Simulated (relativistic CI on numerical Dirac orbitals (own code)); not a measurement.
Electric-dipole transitions in Ra56+

Computed by Dirac-Coulomb-Breit CI, KLI orbitals optimised for each configuration, QED by a radiative potential, unscaled Slater integrals (own radial code, finite nucleus).

Configuration list (outside the closed core [Ar] 3d10): 4s2 4p2, 4s 4p3, 4s2 4p 4d, 4p4, 4s2 4d2, 4s2 4p 4f, 4s 4p2 4d, 4s2 4f2, 4s 4p2 4f, 4p2 4d2, 4s2 4d 4f, 4p3 4d, 4s 4p 4d2, 4p2 4f2, 4p3 4f, 4s 4p 4d 4f, 4s 4p 4f2, 4p2 4d 4f, 4s2 4d 5s, 4s2 4p 5s, 4s2 4f 5s, 4p3 5s, 4s2 4p 5p, 4s 4p 4d 5s, 4s2 4p 5d, 4s 4p2 5s, 4s 4p 4f 5s, 4p2 4d 5s, 4s2 4p 5f, 4s 4p2 5p, 4s2 4p 5g, 4p2 4f 5s, 4s 4p2 5d, 4s2 5s2, 4s 4p2 5f, 4s2 4p 6s. Levels of other configurations are missing.

```
λ vac (Å)                 Lower                  Upper   A (s⁻¹)  log gf  S velocity/length
   26.007   4s2 4p 4d 3F°_2 [6]      4s2 4d2 3F_2 [72]  3.99e+12    0.31               1.00
   26.492   4s 4p2 4d 3D_2 [13]  4s 4p 4d2 3D°_2 [104]  6.61e+12    0.54               0.94
   26.496      4s2 4p2 3P_0 [1]    4s2 4p 4d 3D°_1 [7]  6.10e+12    0.28               1.01
   26.507      4s 4p3 3D°_1 [5]    4s 4p2 4d 3F_2 [50]  3.57e+12    0.27               1.01
   26.584      4s2 4p2 3P_1 [2]   4s2 4p 4d 3P°_1 [24]  4.00e+12    0.10               1.00
   26.718      4s2 4p2 3P_1 [2]   4s2 4p 4d 3D°_2 [22]  2.21e+12    0.07               1.01
   26.739      4s 4p3 3P°_2 [4]    4s 4p2 4d 3D_2 [44]  4.63e+12    0.39               1.00
   26.803      4s 4p3 3D°_1 [5]    4s 4p2 4d 3D_1 [48]  5.29e+12    0.23               1.00
   26.863      4s 4p3 3P°_2 [4]    4s 4p2 4d 3D_3 [42]  3.66e+12    0.44               1.01
   26.907     4s 4p3 3D°_3 [15]   4s 4p2 4d 3F_4 [112]  2.99e+12    0.47               1.01
   26.921      4s2 4p2 1D_2 [3]   4s2 4p 4d 3F°_3 [23]  3.79e+12    0.46               1.01
   26.936   4s2 4p 4f 3G_4 [31]  4s2 4d 4f 3H°_5 [192]  3.45e+12    0.62               1.01
   27.042      4s2 4p2 1D_2 [3]   4s2 4p 4d 3D°_2 [22]  3.20e+12    0.24               1.00
   27.123   4s2 4p 4f 3G_3 [26]  4s2 4d 4f 3H°_4 [186]  4.08e+12    0.61               1.01
   27.203  4s2 4p 4d 3F°_3 [11]      4s2 4d2 1G_4 [75]  3.11e+12    0.49               1.01
   27.490   4s2 4p 4d 3D°_1 [7]      4s2 4d2 3F_2 [72]  5.18e+12    0.47               1.01
   30.620      4s2 4p2 3P_2 [8]      4s 4p3 1P°_1 [64]  3.71e+12    0.19               0.99
   30.870  4s2 4p 4d 3F°_4 [28]   4s 4p2 4d 3F_4 [169]  2.99e+12    0.58               0.99
   31.140  4s2 4p 4d 3F°_3 [23]   4s 4p2 4d 3F_3 [129]  3.47e+12    0.55               0.99
   31.171   4s2 4p 4d 3F°_2 [6]    4s 4p2 4d 3G_3 [46]  2.78e+12    0.45               1.00
   31.294      4s2 4p2 1D_2 [3]      4s 4p3 3S°_1 [20]  2.41e+12    0.03               0.99
   31.469      4s2 4p2 1D_2 [3]      4s 4p3 1D°_2 [18]  2.71e+12    0.30               0.99
   31.597   4s2 4p 4d 3D°_1 [7]    4s 4p2 4d 3F_2 [50]  2.91e+12    0.34               1.00
   32.128  4s2 4p 4d 3P°_2 [10]    4s 4p2 4d 3D_3 [63]  2.21e+12    0.38               1.00
   32.256      4s2 4p2 3P_2 [8]      4s 4p3 3P°_2 [55]  2.48e+12    0.29               1.00
   44.966      4s2 4p2 3P_2 [8]   4s2 4p 4d 3D°_3 [32]  1.48e+12    0.50               1.01
   46.409      4s2 4p2 3P_1 [2]   4s2 4p 4d 3P°_2 [10]  6.55e+11    0.02               1.01
   46.662      4s 4p3 3P°_2 [4]    4s 4p2 4d 3D_3 [19]  5.37e+11    0.09               1.01
   47.196      4s2 4p2 1D_2 [3]   4s2 4p 4d 3F°_3 [11]  5.42e+11    0.10               1.02
   47.673  4s2 4p 4d 3D°_3 [32]      4s2 4d2 3F_4 [94]  1.42e+12    0.64               1.02
```

Terms are leading LS components. Brackets give the number of a level in order of energy, since labels repeat. The list gives strong lines, with weight on those to low levels, among the lowest 400 of 1751 levels, so that lines to higher ones, which can be the strongest, are missing. Levels whose partners in the same complex of configurations lie outside the list can be far off, and so can their lines. Rates are taken at the computed energies, electric ones in the length gauge. A velocity-to-length ratio far from 1 marks an uncertain rate.

At this charge energies of transitions that change n are usually good to better than 1 %, and those within a shell (Δn = 0) to a few per cent.

**Question.** From the table, what is the radiative lifetime of 4s2 4d2 3F_2?

**Answer.** The listed rates from this level add up to about 9.16e+12 s⁻¹, 99 % of its decay; with all channels τ = 1.08e-13 s.

LS names give the leading component of a level, which can be under half, so a name can repeat, a term be missing and a line seem to break the LS rules.

The run behind this took 4.4 s on one thread (processor not recorded).
